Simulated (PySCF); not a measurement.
Which level of theory gave which numbers?

Compound: C₂H₁₀Si₄.
Cartesian coordinates in Å at the PBE0-D3(BJ)/def2-SVP level; atoms count from 1:
```xyz
16
C2H10Si4 angstrom
C      2.6335    0.6132   -1.4207
C      2.2166    0.5408   -0.2791
Si     1.4957    0.3578    1.3990
Si    -0.0420   -1.4120    1.2733
Si    -1.2482   -1.0860   -0.7103
Si    -1.9794    1.1413   -0.7658
H      3.0111    0.6858   -2.4253
H      2.5850    0.1217    2.3927
H      0.7768    1.6187    1.7560
H     -0.9622   -1.3655    2.4543
H      0.6737   -2.7265    1.2743
H     -2.4175   -2.0187   -0.7855
H     -0.3493   -1.3535   -1.8760
H     -2.7965    1.4290    0.4541
H     -0.7936    2.0516   -0.7734
H     -2.8108    1.4122   -1.9788
```

The closed-shell ground state was solved 7 times with PySCF (density fitting, gas phase), always with PBE0, in these basis sets: 6-311+G(2d,p), 6-31G, 6-31G*, STO-3G, def2-SVP, def2-SVPD and pcSseg-0.

```tsv
row	total energy (Eh)	HOMO (eV)	LUMO (eV)	dipole (D)
P	-1239.1082	-7.73	-0.43	0.53
Q	-1225.2193	-5.30	4.67	0.76
R	-1239.1197	-7.73	-0.54	0.47
S	-1239.4547	-7.57	-0.13	0.56
T	-1237.9761	-8.04	-0.24	0.41
U	-1239.5897	-7.72	-0.62	0.47
V	-1239.3371	-7.65	0.06	0.40
```

Task: Which basis belongs to which row?

Result: P = def2-SVP, Q = STO-3G, R = def2-SVPD, S = 6-31G*, T = pcSseg-0, U = 6-311+G(2d,p), V = 6-31G. From the lowest total energy up: 6-311+G(2d,p) (254 functions) 0 eV; 6-31G* (120 functions) +3.67 eV; 6-31G (90 functions) +6.87 eV; def2-SVPD (216 functions) +12.79 eV; def2-SVP (150 functions) +13.10 eV; pcSseg-0 (90 functions) +43.91 eV; STO-3G (56 functions) +391.04 eV.

One conformer stands for the species.

Wall times with 16 atoms in the input: PBE0/pcSseg-0 NMR shielding, 8.9 s; PBE0/STO-3G NMR shielding, 9.1 s; PBE0/6-31G NMR shielding, 18 s; PBE0/6-31G* NMR shielding, 25 s; PBE0/def2-SVP NMR shielding, 30 s; PBE0/6-311+G(2d,p) NMR shielding, 69 s; TDDFT PBE0/def2-SVPD, 4.4 min. They ran on one thread (processor not recorded). Each time covers all that its run computed.
